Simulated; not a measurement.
Two spin states of each member, CXY, Y = H. Gas-phase values, no solvent. Strings in code marks are SMILES.

Quantity: adiabatic spin-state energy, in eV. Some species have an unstable restricted or a spin-contaminated DFT solution; their geometries come from it and their DFT energies are left out. Coupled cluster starts from unrestricted HF for open shells and from restricted HF for singlets.

Starting species: `[CH]N` (neutral, multiplicity 1). Species formed or compared: `[CH]N`: multiplicity 3 minus multiplicity 1 (neutral, multiplicity 3), with this geometry (Å):

```xyz
5

C      0.7921    -0.1914     0.3112
N     -0.4670     0.0949    -0.1247
H      1.6994    -0.1189    -0.2886
H     -0.9157     0.9006     0.2928
H     -1.1088    -0.6852    -0.1908
```

Q: Estimate the adiabatic spin-state energy that PBE0/cc-pVTZ // PBE0-D3(BJ)/def2-TZVP returns for this input.

A: 1.27 eV.
